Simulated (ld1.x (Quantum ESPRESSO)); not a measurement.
**Building the ultrasoft potential for dysprosium (PBE, fully relativistic).**

```
Element                 : Dy
Generator               : ld1.x (Quantum ESPRESSO) 7.5
Type                    : ultrasoft
Functional              : PBE
Relativity              : fully relativistic
Frozen core             : [Kr] 4d10
Valence charge          : 20
Reference configuration : 4f10 5s2 5p6 5d1 6s1 6p0
Partial waves           : 5s (bound): rcut 2.00, rcutus 2.30 bohr; 6s (bound): rcut 2.00, rcutus 2.30 bohr; 5p (bound): rcut 2.05, rcutus 2.25 bohr; 6p (bound, empty): rcut 2.05, rcutus 2.25 bohr; 5d (bound): rcut 2.05, rcutus 2.25 bohr; 5d channel at 2.55 Ry: rcut 2.05, rcutus 2.25 bohr; 4f (bound): rcut 1.25, rcutus 1.40 bohr; 4f channel at 2.9 Ry: rcut 1.25, rcutus 1.40 bohr
Local potential         : all-electron potential smoothed inside 1.55 bohr (lloc = -1)
Core correction         : none
Augmentation charge     : built from norm-conserving waves at rcut, not smoothed further
```

Open shells are filled in proportion to 2j + 1 (rel_dist='average').

Q: Does this generation succeed?

A: No. ld1.x (Quantum ESPRESSO) 7.5 stopped with "run_pseudo: Errors in PS-KS equation": the pseudo-atom solver did not find the valence states with the expected number of nodes, which is the usual sign of a ghost state. Before that it printed "Warning: n=1, l=0 expected 0 nodes, found 1".

Timing: the run behind this lasted 2.5 s of wall time on one thread (processor not recorded).
